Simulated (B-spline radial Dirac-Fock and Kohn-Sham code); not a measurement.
**L2 emission of Cf²⁺**

System: californium as Cf²⁺ in the configuration [Rn] 5f10.

Input file task.json (cfg lists n, l and occupation; rrms is the nuclear radius in fm):

```json
{"items": [{
  "Z": 98,
  "q": 2,
  "cfg": [[1, 0, 2], [2, 0, 2], [2, 1, 6], [3, 0, 2], [3, 1, 6], [3, 2, 10], [4, 0, 2], [4, 1, 6], [4, 2, 10], [4, 3, 14], [5, 0, 2], [5, 1, 6], [5, 2, 10], [5, 3, 10], [6, 0, 2], [6, 1, 6]],
  "A": 251,
  "rrms": 5.8435,
  "do": ["binding", "quiet", "decay"],
  "holes": ["K", "L1", "L2", "L3", "M1", "M2", "M3", "M4", "M5", "N1", "N2", "N3", "N4", "N5", "N6", "N7"]
}]}
```

Launch: `python xray_run.py task.json out`

These are calculated numbers from an atomic code on a B-spline grid; the model is one-electron (LDA, Dirac) transition rates at Dirac-Fock energies.

```tsv
line	multipole	energy (eV)	rate (s⁻¹)	share (%)
Lη	E1	18339.5	1.87e+14	2.12
L2-M3	E2	19981.8	1.08e+13	0.122
Lβ1	E1	20621.8	6.63e+15	75.1
Lγ5	E1	23287.0	5.24e+13	0.594
L2-N3	E2	23811.0	3.41e+12	0.0386
Lγ1	E1	24111.9	1.57e+15	17.8
L2-N6	E2	24569.7	1.16e+13	0.132
L2-O1	E1	24686.2	1.44e+13	0.164
Lγ6	E1	24966.7	3.38e+14	3.83
L2-P1	E1	25048.3	2.92e+12	0.0331
```

The listed lines hold 99.9 % of the radiative rate. The radiative width is 5.81 eV in the length form and 5.96 eV in the velocity form; the two differ because the transition energies are not eigenvalue differences of the potential that gave the orbitals.
